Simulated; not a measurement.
Consider the redistribution: `[NH2][Ga]([OH])[OH]` + `C[SiH2][SiH2]O` → `[NH2][GaH][OH]` + `C[SiH](O)[SiH2]O`.

Isolated molecules relaxed with PBE0-D4/def2-TZVP; ΔE leaves out vibrations. CCSD(T)/CBS is the MP2 limit (def2-TZVPP, def2-QZVPP) plus CCSD(T) − MP2 in def2-TZVPP, frozen cores. Functionals use def2-TZVPP. For Ga outer-core shells are correlated without core-valence functions, which leaves a few kJ/mol of doubt a bond. Scalar relativity is left out up to krypton. Each species was taken in one conformer, which may not be the lowest.

```csv
level,ΔE (kcal/mol)
B2PLYP,-8.5
PBE,-8.1
```

(1) What does CCSD(T)/CBS give? (An estimate is asked.)

Largest T1 diagnostic among the species: 0.014.

## Answers

(1) The program gave: -8.5 kcal/mol. The listed levels differ from it by 0.0, 0.4 kcal/mol.

In def2-TZVPP, CCSD(T) changes the Hartree–Fock value by +1.3 kcal/mol (the triples alone add +0.2 kcal/mol) and MP2 changes it by +1.3 kcal/mol.

CCSD(T)/CBS has its own doubt, a few kJ/mol and more with outer-core shells, so smaller differences from it don't rank the levels.

Wall times of runs on species here (7 to 13 atoms): PBE0-D4/def2-TZVPP single point (4 runs), 1.7 to 3.9 s each; CCSD(T)/def2-TZVPP single point (4 runs), 26 s to 4.4 min each. They ran on 2 to 4 threads of Arm Neoverse V1 or Arm Neoverse V2 (where recorded). Some hosts were shared, so the times are rough. The program was a development build.
